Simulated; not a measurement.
Species: Th3+. Configuration: [Rn] 5f1 (the NIST ground configuration). Calculated with a radial shooting solver on a logarithmic mesh with Libxc functionals: Dirac Kohn-Sham, revPBE, spin-unpolarised, spherical densities, finite nucleus; open shells fill j = l - 1/2 first; Fermi nuclear charge, rms radius 5.7848 fm.

Radial electron density D(r) = 4 pi r^2 rho(r):

r (bohr)  D(r) (e/bohr)
0.001815          43.48
0.002441          60.76
0.003281          81.65
0.004377          103.6
0.005884          123.9
0.007911          136.3
0.01064           136.5
0.0143            127.1
0.01923           121.3
0.02585           134.8
0.03475           162.8
0.04672           172.1
0.06282           149.3
0.08446           141.9
0.1136            165.7
0.1514            146.4
0.2036            102.6
0.2738            115.4
0.3681            102.3
0.4948            52.72
0.6653            36.87
0.8945            26.41
1.203             13.76
1.617             8.438
2.174             4.063
2.923            0.9457
3.929           0.09333
5.283          0.003374

D(r) has 4 maxima, at r = 0.00921, 0.0435, 0.121, 0.301 bohr, and minima at 0.0186, 0.0767, 0.215 bohr, inside which lie 2.06, 10.93, 30.08 electrons.

The calculation behind this took 0.17 s (wall time) on one thread (processor not recorded).
